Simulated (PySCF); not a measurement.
Polarisability and C₆ of Po²⁺ (polonium, charge +2)

[Xe] 4f14 5d10 6s1 6p3, high-spin 5S determinant (an excited configuration). Computed with PySCF 2.14 in ANO-RCC-VTZP, with the spin-free X2C one-electron Hamiltonian (Gaussian nucleus). Coupled (time-dependent) response in atomic units; α is the mean over directions. The basis has no added diffuse functions, which lowers α and C₆.

```csv
method,mean α (bohr³),C₆ (like pair),S(−4)
M06-2X,14.03,108.3,36.31
```

S(−4) is the Cauchy moment in α(ω) = α(0) + S(−4) ω² + …

α(iu) at M06-2X:

| u (hartree) | α(iu) (bohr³) |
| --- | --- |
| 0 | 14.03 |
| 0.0500 | 13.94 |
| 0.100 | 13.68 |
| 0.200 | 12.74 |
| 0.300 | 11.49 |
| 0.500 | 8.929 |
| 0.750 | 6.521 |
| 1.00 | 4.965 |
| 1.50 | 3.234 |
| 2.00 | 2.324 |
| 3.00 | 1.393 |
| 5.00 | 0.6664 |

A single London oscillator, α(iu) = α/(1 + u²/ω²), gives C₆ = (3/4) ω α². Matching the computed C₆ needs ω = 4 × 108.3 / (3 × 14.03²) = 0.734 hartree.

For an ion, C₆ is the dispersion term alone; charge-induced terms of lower order in 1/R come first.

Spin-orbit coupling, which splits the p, d and f shells strongly at this Z, is absent. Spin-orbit coupling is strong in this species (close to jj coupling), so the high-spin LS determinant is a model state, not a physical level.
